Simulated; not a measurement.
The gradient vanishes at this geometry of AsH4 (point group C2v).

```xyz
5

As    -0.1673    -0.2898     0.0000
H     -0.2373    -0.4109     1.6428
H     -0.2373    -0.4109    -1.6428
H      1.3081    -0.0143     0.0000
H     -0.6664     1.1258     0.0000
```
Charge 0, spin multiplicity 2.

Question: Is this stationary point a minimum or a saddle point for Hartree-Fock/def2-TZVP, unrestricted as run? Give the evidence from the Hessian.

Answer: Minimum. Vibrational wavenumbers (cm⁻¹): 717, 806, 821, 1000, 1100, 1120 (the lowest ones). At this point <S²> = 0.79.
